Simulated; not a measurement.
All-electron atom: No38+ in [Kr] 4d10 4f14 5s2 5p2 (the NIST ground configuration). Method: scalar-relativistic Kohn-Sham, exchange-only LDA, spin-polarised, spherical densities, finite nucleus; open shells are filled with parallel spins first (spin-orbit coupling, left out, can overturn this in heavy ions); Fermi nuclear charge, rms radius 5.9 fm (estimated from 0.836 A^(1/3) + 0.57 fm); computed with a radial shooting solver on a logarithmic mesh with Libxc functionals.

Unscreened Slater integrals over Kohn-Sham orbitals (hartree). They are taken over the spin-up orbitals.

integral,value
"F0(5p,5p)",1.6202
"F2(5p,5p)",0.86761
"F0(5p,5s)",1.6871
"G1(5p,5s)",1.1030
"F0(5p,4f)",1.9739
"F2(5p,4f)",0.66261
"G2(5p,4f)",0.19588
"G4(5p,4f)",0.18723
"F0(5p,4d)",1.9566
"F2(5p,4d)",0.68702
"G1(5p,4d)",0.19464
"G3(5p,4d)",0.20011
"F0(5s,5s)",1.7689
"F0(5s,4f)",2.1142
"G3(5s,4f)",0.24575
"F0(5s,4d)",2.0939
"G2(5s,4d)",0.26464
"F0(4f,4f)",3.1848
"F2(4f,4f)",1.6774
"F4(4f,4f)",1.0920
"F6(4f,4f)",0.79806
"F0(4f,4d)",3.0616
"F2(4f,4d)",1.5247
"F4(4f,4d)",0.98929
"G1(4f,4d)",1.6083
"G3(4f,4d)",1.0928
"G5(4f,4d)",0.79776
"F0(4d,4d)",2.9987
"F2(4d,4d)",1.5280
"F4(4d,4d)",1.0355

Derived for the open shells (J is the average intra-shell exchange parameter used in DFT+U). 5p: J = F2/5 = 0.1735 hartree.

The calculation behind this took 0.3 s of wall time on one thread (processor not recorded).
